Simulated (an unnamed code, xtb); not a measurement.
Molecule: CH₃Cd (charge +1, singlet). SMILES: [CH3][Cd+]

Atoms: Cd1, C2, H3, H4, H5. Bonds: Cd1-C2, C2-H3, C2-H4, C2-H5.

Optimised bond lengths (Å) and angles (degrees) at several levels: GFN1-xTB with xtb; SVWN5/def2-TZVP with the unnamed code; PBE/def2-TZVP with the unnamed code; PBE0/def2-TZVP with the unnamed code; MP2/def2-TZVP with the unnamed code.

```csv
coordinate,GFN1-xTB,SVWN5/def2-TZVP,PBE/def2-TZVP,PBE0/def2-TZVP,MP2/def2-TZVP
Cd1-C2,2.096,2.106,2.173,2.154,2.111
C2-H3,1.083,1.098,1.094,1.087,1.087
Cd1-C2-H3,105.1,103.3,102.9,103.8,104.3
H3-C2-H4,113.5,114.9,115.2,114.5,114.1
```
